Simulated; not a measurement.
System: 4-fluoro-3-methyl-2H-oxete, C4H5FO (charge 0, singlet). SMILES: CC1=C(F)OC1
Structure (B3LYP-D3(BJ)/def2-TZVP minimum search):
```xyz
11

C      2.0730    -0.3381     0.2524
C      0.6025    -0.3348     0.0876
C     -0.3950     0.5299    -0.0761
F     -0.5644     1.8289    -0.1734
O     -1.4825    -0.2883    -0.1485
C     -0.4876    -1.3874     0.0291
H      2.3749    -0.7906     1.2015
H      2.4587     0.6817     0.2341
H      2.5705    -0.8960    -0.5463
H     -0.7114    -1.9295     0.9467
H     -0.5110    -2.0374    -0.8444
```
Charge 0, spin multiplicity 1.

### Question
Give the harmonic wavenumbers at B3LYP-D3(BJ)/def2-TZVP (finite differences of forces, unscaled).

### Answer
138, 235, 238, 289, 473, 653, 688, 741, 862, 953, 988, 1081, 1113, 1144, 1212, 1278, 1363, 1426, 1479, 1497, 1499, 1811, 3016, 3053, 3072, 3103, 3133 cm⁻¹. Zero-point energy 52.2 kcal/mol.

### Question
From these and the geometry, give the ideal-gas thermochemistry at 298.15 K and 1 atm (rigid rotor, harmonic oscillator).

### Answer
Point group Cs, rotational symmetry number 1. Rotational constants 5.283, 3.692, 2.235 GHz. S(trans) 39.34, S(rot) 26.40, S(vib) 10.35, S(elec, spin only) 0.00, S 76.1 cal/(mol K). H(298) - H(0) 4.24 kcal/mol; G - E(el) 33.8 kcal/mol.
